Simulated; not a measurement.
Ac44+, 45 electrons, occupied as [Kr] 4d8 5d1 (not the ground configuration). All-electron calculation, scalar-relativistic Kohn-Sham, SCAN, spin-polarised, spherical densities, finite nucleus; open shells are filled with parallel spins first (spin-orbit coupling, left out, can overturn this in heavy ions); meta-GGA in the generalised Kohn-Sham scheme; Fermi nuclear charge, rms radius 5.6697 fm. Program: a radial shooting solver on a logarithmic mesh with Libxc functionals.

X-ray form factor f0, the Fourier transform of the density (f0(0) = 45):

sin(theta)/lambda (1/angstrom),f0 (electrons)
0.05,44.947
0.1,44.789
0.15,44.527
0.2,44.166
0.25,43.710
0.3,43.165
0.4,41.838
0.5,40.245
0.6,38.457
0.8,34.563
1,30.626
1.25,26.127
1.5,22.385
2,17.245

Time and hardware: the run behind this took 0.13 s (wall time) on one thread (processor not recorded).
